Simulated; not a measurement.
Reactions of BH7NPSi, SMILES `B[SiH](N)P`.

Gas-phase electronic energies from the program, PBE0-D4/def2-TZVP geometries. CBS: MP2 limit from def2 TZ/QZ plus the TZ coupled-cluster correction, frozen cores. This one scheme is used for every species. Functionals use def2-TZVPP. B3LYP here is the variant with VWN-RPA as its local correlation; programs differ in this. For As, Ge, Se outer-core shells are correlated without core-valence functions, which leaves a few kJ/mol of doubt a bond. Scalar relativity is left out up to krypton. Each species was taken in one conformer, which may not be the lowest. Close contacts that the SMILES don't draw, and that count in the energies: Cl···B 2.18 Å in `B[SiH](N)Cl`.

```tsv
reaction	MP2/CBS(def2) (kJ/mol)	HF/CBS(def2) (kJ/mol)	PBE0-D4 (kJ/mol)	B3LYP-D4 (kJ/mol)	CCSD(T)/CBS(def2) (kJ/mol)
`B[SiH](N)P` + arsine → `B[AsH2]` + `N[SiH2]P`	-35	-83	-16	-30	-34
`B[SiH](N)P` + `CCCO` → `BOCCC` + `N[SiH2]P`	-161	-220	-141	-167	-161
`B[SiH](N)P` + `[SiH3][CH2][GeH2][Cl]` → `[SiH3][CH2][GeH2][PH2]` + `B[SiH](N)Cl`	-25	-30	-19	-26	-24
`B[SiH](N)P` + `SC=[Se]` → `B[SiH2]N` + `PSC=[Se]`	30	-26	46	25	29
`B[SiH](N)P` + `[F][AlH][F]` → `B[SiH](N)F` + `[F][AlH][PH2]`	30	-41	34	18	21
`B[SiH](N)P` + `[CH3][AlH][CH2]F` → `N[SiH](F)P` + `B[CH2][AlH][CH3]`	-349	-377	-310	-326	-336
`B[SiH](N)P` + `N=CF` → `F/C=N/P` + `B[SiH2]N`	69	-5	85	59	65
```

Largest T1 diagnostic: 0.017, for `SC=[Se]`.

Wall times of runs on species here (4 to 14 atoms): PBE0-D4/def2-TZVPP single point (20 runs), 0.35 to 7 s each; PBE0-D4/def2-TZVP vibrational analysis (18 runs), 4.7 s to 3.6 min each. They ran on 2 to 4 threads of various AMD EPYC, Arm Neoverse and Intel Xeon processors (where recorded). Some hosts were shared, and the program was a development build.
